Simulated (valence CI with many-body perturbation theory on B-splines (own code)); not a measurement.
# Cn⁹⁷⁺: E2, M1 decay

Level of theory: relativistic CI+MBPT: five valence electrons over a frozen Dirac-Fock core [Ne], radial functions for each j: 11 s, 11 p, 10 d, 8 f, 5 g, 2 h, with the one-electron correlation potential Σ1 (screened to all orders), the two-electron term Σ2, the three-electron term Σ3, Breit, model QED; selected single and double excitations, second order for the rest, scaled by the run's own slope (own B-spline code, finite nucleus).

The last digits are not significant, and no measured levels were compared; by estimate large intervals hold to a few tenths of a per cent, small ones and those within an open d or f shell to about a per cent. Among the levels kept, up to 4000 cm⁻¹ of a level comes from second order outside the variational space, and about a tenth of that is noise between levels of different J, which matters for small intervals. The start configuration was taken from a lighter ion of the sequence.

Lines 1 to 50 of 70 in falling wavelength, among levels below 60838 × 10³ cm⁻¹, chosen from the decays that carry over 1 % of a level's rate. Wavelengths and rates use the calculated energies. Electric multipoles are in the length gauge, E1 and E2 with the static RPA response of the core. S is in atomic units (e²a₀⁴ for E2 and M2, e²a₀⁶ for E3), for M1 in squared Bohr magnetons. Weak lines are less certain than strong ones. Lines between different terms over intervals too small for the method are left out, as are lines whose strength nearly cancels.

Levels are named by their leading jj configuration (3d3/2^4 stands for four electrons in 3d with j = 3/2), which in mixed levels can hold well under half, so a name can repeat and another be missing. Letters in brackets count levels of one name in rising energy.

```
λ vac (nm)                               Upper                               Lower  Type   A (s⁻¹)  S (a.u.)
     2.270      (3s^2 3p1/2 3p3/2 3d5/2) J=9/2      (3s^2 3p1/2 3p3/2 3d3/2) J=7/2    M1  9.03e+08  3.91e+00
    0.4236  (3s^2 3p1/2 3p3/2 3d5/2) J=7/2 [a]          (3s^2 3p1/2^2 3d5/2) J=5/2    M1  1.18e+11  2.66e+00
    0.4236  (3s^2 3p1/2 3p3/2 3d5/2) J=7/2 [a]          (3s^2 3p1/2^2 3d5/2) J=5/2    E2  2.36e+09  2.30e-05
    0.4235          (3s^2 3p3/2^2 3d5/2) J=7/2  (3s^2 3p1/2 3p3/2 3d5/2) J=7/2 [b]    M1  1.76e+10  3.97e-01
    0.4233          (3s^2 3p3/2^2 3d5/2) J=9/2  (3s^2 3p1/2 3p3/2 3d5/2) J=7/2 [b]    M1  5.85e+10  1.64e+00
    0.4221          (3s^2 3p3/2^2 3d5/2) J=9/2  (3s^2 3p1/2 3p3/2 3d5/2) J=5/2 [b]    E2  8.42e+09  1.01e-04
    0.4210      (3s^2 3p1/2 3p3/2 3d5/2) J=9/2          (3s^2 3p1/2^2 3d5/2) J=5/2    E2  1.77e+10  2.09e-04
    0.4204  (3s^2 3p1/2 3p3/2 3d3/2) J=5/2 [a]          (3s^2 3p1/2^2 3d3/2) J=3/2    M1  6.60e+10  1.09e+00
    0.4204  (3s^2 3p1/2 3p3/2 3d3/2) J=5/2 [a]          (3s^2 3p1/2^2 3d3/2) J=3/2    E2  8.66e+09  6.09e-05
    0.4202  (3s^2 3p1/2 3p3/2 3d5/2) J=3/2 [a]          (3s^2 3p1/2^2 3d5/2) J=5/2    M1  6.96e+10  7.65e-01
    0.4194  (3s^2 3p1/2 3p3/2 3d5/2) J=5/2 [a]          (3s^2 3p1/2^2 3d5/2) J=5/2    M1  7.36e+10  1.21e+00
    0.4190          (3s^2 3p3/2^2 3d5/2) J=7/2  (3s^2 3p1/2 3p3/2 3d5/2) J=5/2 [a]    M1  9.72e+10  2.12e+00
    0.4190          (3s^2 3p1/2 3p3/2^2) J=3/2          (3s^2 3p1/2^2 3p3/2) J=3/2    M1  2.02e+11  2.21e+00
    0.4190          (3s^2 3p1/2 3p3/2^2) J=3/2          (3s^2 3p1/2^2 3p3/2) J=3/2    E2  9.44e+09  4.35e-05
    0.4189  (3s^2 3p1/2 3p3/2 3d3/2) J=1/2 [a]          (3s^2 3p1/2^2 3d3/2) J=3/2    M1  9.59e+10  5.23e-01
    0.4186      (3s^2 3p3/2^2 3d5/2) J=5/2 [a]      (3s^2 3p1/2 3p3/2 3d5/2) J=1/2    E2  8.79e+09  6.05e-05
    0.4181      (3s^2 3p3/2^2 3d5/2) J=5/2 [a]  (3s^2 3p1/2 3p3/2 3d5/2) J=3/2 [b]    M1  7.33e+10  1.19e+00
    0.4181      (3s^2 3p3/2^2 3d5/2) J=5/2 [a]  (3s^2 3p1/2 3p3/2 3d5/2) J=3/2 [b]    E2  8.82e+09  6.04e-05
    0.4181          (3s^2 3p3/2^2 3d5/2) J=7/2  (3s^2 3p1/2 3p3/2 3d5/2) J=3/2 [a]    E2  1.24e+10  1.13e-04
    0.4179      (3s^2 3p1/2 3p3/2 3d3/2) J=7/2          (3s^2 3p1/2^2 3d3/2) J=3/2    E2  1.98e+10  1.80e-04
    0.4178                (3s^2 3p3/2^3) J=3/2          (3s^2 3p1/2 3p3/2^2) J=1/2    M1  5.05e+10  5.47e-01
    0.4178                (3s^2 3p3/2^3) J=3/2          (3s^2 3p1/2 3p3/2^2) J=1/2    E2  1.18e+10  5.35e-05
    0.4174          (3s^2 3p3/2^2 3d5/2) J=7/2      (3s^2 3p1/2 3p3/2 3d5/2) J=9/2    M1  2.36e+10  5.10e-01
    0.4174          (3s^2 3p3/2^2 3d5/2) J=7/2      (3s^2 3p1/2 3p3/2 3d5/2) J=9/2    E2  1.57e+10  1.42e-04
    0.4172          (3s^2 3p3/2^2 3d5/2) J=9/2      (3s^2 3p1/2 3p3/2 3d5/2) J=9/2    M1  8.33e+10  2.24e+00
    0.4172          (3s^2 3p3/2^2 3d5/2) J=9/2      (3s^2 3p1/2 3p3/2 3d5/2) J=9/2    E2  1.75e+10  1.98e-04
    0.4167          (3s^2 3p1/2 3p3/2^2) J=5/2          (3s^2 3p1/2^2 3p3/2) J=3/2    M1  3.37e+10  5.43e-01
    0.4167          (3s^2 3p1/2 3p3/2^2) J=5/2          (3s^2 3p1/2^2 3p3/2) J=3/2    E2  3.33e+10  2.24e-04
    0.4159          (3s^2 3p3/2^2 3d5/2) J=1/2  (3s^2 3p1/2 3p3/2 3d5/2) J=5/2 [a]    E2  3.88e+10  8.62e-05
    0.4151          (3s^2 3p3/2^2 3d5/2) J=1/2  (3s^2 3p1/2 3p3/2 3d5/2) J=3/2 [a]    M1  1.82e+11  9.66e-01
    0.4148          (3s^2 3p3/2^2 3d5/2) J=7/2  (3s^2 3p1/2 3p3/2 3d5/2) J=7/2 [a]    M1  6.47e+10  1.37e+00
    0.4148          (3s^2 3p3/2^2 3d5/2) J=7/2  (3s^2 3p1/2 3p3/2 3d5/2) J=7/2 [a]    E2  6.22e+09  5.45e-05
    0.4146          (3s^2 3p3/2^2 3d5/2) J=9/2  (3s^2 3p1/2 3p3/2 3d5/2) J=7/2 [a]    M1  6.28e+10  1.66e+00
    0.4146          (3s^2 3p3/2^2 3d5/2) J=9/2  (3s^2 3p1/2 3p3/2 3d5/2) J=7/2 [a]    E2  1.46e+10  1.60e-04
    0.4139                (3s^2 3p3/2^3) J=3/2          (3s^2 3p1/2 3p3/2^2) J=5/2    M1  5.20e+10  5.47e-01
    0.4139                (3s^2 3p3/2^3) J=3/2          (3s^2 3p1/2 3p3/2^2) J=5/2    E2  5.12e+10  2.22e-04
    0.4128          (3s^2 3p1/2 3p3/2^2) J=1/2          (3s^2 3p1/2^2 3p3/2) J=3/2    M1  1.04e+11  5.43e-01
    0.4128          (3s^2 3p1/2 3p3/2^2) J=1/2          (3s^2 3p1/2^2 3p3/2) J=3/2    E2  2.46e+10  5.28e-05
    0.4128          (3s^2 3p3/2^2 3d5/2) J=3/2  (3s^2 3p1/2 3p3/2 3d5/2) J=5/2 [b]    M1  9.17e+10  9.57e-01
    0.4127  (3s^2 3p1/2 3p3/2 3d5/2) J=3/2 [b]          (3s^2 3p1/2^2 3d5/2) J=5/2    M1  6.61e+10  6.89e-01
    0.4117      (3s^2 3p3/2^2 3d5/2) J=5/2 [b]  (3s^2 3p1/2 3p3/2 3d5/2) J=5/2 [b]    M1  1.02e+11  1.59e+00
    0.4117                (3s^2 3p3/2^3) J=3/2          (3s^2 3p1/2 3p3/2^2) J=3/2    M1  2.08e+11  2.15e+00
    0.4117                (3s^2 3p3/2^3) J=3/2          (3s^2 3p1/2 3p3/2^2) J=3/2    E2  9.83e+09  4.16e-05
    0.4115      (3s^2 3p3/2^2 3d5/2) J=5/2 [a]  (3s^2 3p1/2 3p3/2 3d5/2) J=5/2 [a]    M1  1.32e+10  2.05e-01
    0.4107      (3s^2 3p3/2^2 3d5/2) J=5/2 [a]  (3s^2 3p1/2 3p3/2 3d5/2) J=3/2 [a]    M1  1.57e+10  2.42e-01
    0.4100      (3s^2 3p3/2^2 3d5/2) J=5/2 [a]      (3s^2 3p1/2 3p3/2 3d5/2) J=9/2    E2  2.32e+10  1.44e-04
    0.4075      (3s^2 3p3/2^2 3d5/2) J=5/2 [a]  (3s^2 3p1/2 3p3/2 3d5/2) J=7/2 [a]    M1  1.08e+11  1.62e+00
    0.3361  (3s 3p1/2^2 3p3/2 3d3/2) J=5/2 [a]          (3s^2 3p1/2^2 3p3/2) J=3/2    E2  2.76e+10  6.35e-05
    0.3350          (3s 3p1/2^2 3d3/2^2) J=3/2          (3s^2 3p1/2^2 3d3/2) J=3/2    E2  2.43e+10  3.66e-05
    0.3344      (3s 3p1/2^2 3p3/2 3d3/2) J=7/2          (3s^2 3p1/2^2 3p3/2) J=3/2    E2  4.50e+10  1.34e-04
```

A run of the calculation behind this needed 2.8 min of wall time on one thread of Arm Neoverse V1. The host was shared, so the time is rough.
